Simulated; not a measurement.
An input meant for C₂H₃AuO₂⁺, that is Au(CO)(OMe) with one electron fewer (charge 1, doublet).

```yaml
crystal:
  periodic: [false, false, false]
  atoms:
    - {symbol: Au, position_ang: [0.003278, -0.754794, 1.054646]}
    - {symbol: C, position_ang: [0.043973, -0.891402, 2.915680]}
    - {symbol: O, position_ang: [0.072505, -0.886580, 4.059497]}
    - {symbol: O, position_ang: [-0.036324, -0.644805, -0.873205]}
    - {symbol: C, position_ang: [-0.023267, 0.544219, -1.614343]}
    - {symbol: H, position_ang: [-0.913535, 1.179068, -1.430424]}
    - {symbol: H, position_ang: [-0.020198, 0.287134, -2.689292]}
    - {symbol: H, position_ang: [0.873567, 1.167150, -1.422550]}
basis:
  gaussian: {orbitals: def2-mTZVPP}
total_charge: 1
magnetization: {spin_polarized: true, initial_magnetization: 1}
hamiltonian: {xc: {name: B2GP-PLYP}}
multiplicity: 3
output: {forces: true}
```

```sh
$ dft run in.yaml --threads 4 --pin off --events-out ev --progress --plain --max-ram 3916MiB
```

It prints (some lines left out):

```
Error: YAML parse error: error: line 17 column 1: unknown field `multiplicity`, expected one of crystal, accuracy, basis, kpoints, hamiltonian, magnetization, projection, total_charge, correlation, batch, efield, external_charges, scf, relax, neb, saddle, md, ramp, phonons, dielectric, real_time, elastic, magnetic_configurations, gw, evaluate, workflow, output, checkpoint, execution
15 | magnetization: {spin_polarized: true, initial_magnetization: 1}
16 | hamiltonian: {xc: {name: B2GP-PLYP}}
17 | multiplicity: 3
18 | output: {forces: true}
```

In this input the input holds a key that doesn't belong there (the spin goes under magnetization). The program refused the input.

The calculation behind this (8 atoms in its input) lasted 0.05 s of wall time on 4 threads of Arm Neoverse V1. The host was shared, and the program was a development build.
